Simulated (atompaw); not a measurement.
LDA (PW92) PAW (atompaw) dataset for dysprosium, scalar-relativistic all-electron reference.

- Element: Dy
- Generator: atompaw 4.2.0.5
- Type: PAW
- Functional: LDA (PW92)
- Relativity: scalar-relativistic
- Frozen core: [Kr] 4d10
- Valence charge: 20
- Reference configuration: 4f9 5s2 5p6 5d1 6s2 6p0
- Partial waves: 5s (bound): rc 1.70 bohr; 6s (bound): rc 2.50 bohr; 5p (bound): rc 1.65 bohr; 6p (bound, empty): rc 2.50 bohr; 5d (bound): rc 2.50 bohr; 5d channel at 2.4 Ry: rc 2.50 bohr; 4f (bound): rc 1.35 bohr; 4f channel at 2.7 Ry: rc 1.35 bohr
- Local potential: troulliermartins scheme with l = 4 at 0 Ry, radius 2.10 bohr
- Core correction: smooth core density matched at 1.95 bohr
- Augmentation charge: besselshape compensation charge, radius 2.05 bohr; PAW radius 2.50 bohr; waves and projectors: custom polynom vanderbiltortho

Estimate the cutoffs (Ry, on a coarse ladder) from which the occupation-weighted sum of valence levels, in a spherical-Bessel basis at the reference potential, stays within 10 and 1 mRy of its value at 400 Ry.

110 Ry and 180 Ry.

What does a ghost test show?

No extra level below or beside the all-electron valence levels (s, p, d, f tested).

Is the overlap operator S = 1 + Σ q|β⟩⟨β| positive definite (Bessel basis up to 400 Ry)?

Yes: its lowest eigenvalue is 0.62 (s channel).

Which valence shell sets the plane-wave cutoff?

4f: its level needs 110 Ry to come within 1 mRy, against 21 Ry for 5p.

Time and hardware: the atompaw run behind this took 35 s of wall time on one thread (processor not recorded).
